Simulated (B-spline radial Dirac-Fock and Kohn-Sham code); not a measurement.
ΔSCF core binding energies without Breit or QED terms, calculated with a radial finite-basis atomic code.

A sound run for the Po atom, configuration [Xe] 4f14 5d10 6s2 6p4: The ground state converged in 10 iterations, with total energy -22230.88579 Ha, virial ratio 1.85259 and highest orbital energy -8.22 eV. ΔSCF binding energies: K (1s) 93638.5 eV, L3 (2p3/2) 13859.8 eV, M5 (3d5/2) 2691.9 eV.

A second run, with one unsound setting: The ground state converged in 10 iterations, with total energy -22227.58321 Ha, virial ratio 1.85257 and highest orbital energy -8.21 eV. ΔSCF binding energies: K (1s) 93636.9 eV, L3 (2p3/2) 13861.6 eV, M5 (3d5/2) 2694.0 eV.

```
iter   energy (Ha)        error
   1   -22226.42353433  2.40e+00
   2   -22227.17957197  1.90e-01
   3   -22227.57938646  3.50e-02
   4   -22227.58273469  1.56e-02
   5   -22227.58317072  1.32e-03
   6   -22227.58320078  8.27e-04
   7   -22227.58320875  2.02e-04
   8   -22227.58320960  1.94e-05
   9   -22227.58320961  2.45e-06
  10   -22227.58320961  4.40e-07
```

Task: Which fault fits the second run best?
A. speed of light below Z
B. damping too heavy
C. too few iterations
D. spline order too low

Result: D. The input had order = 3: order is too low for an accurate radial basis.
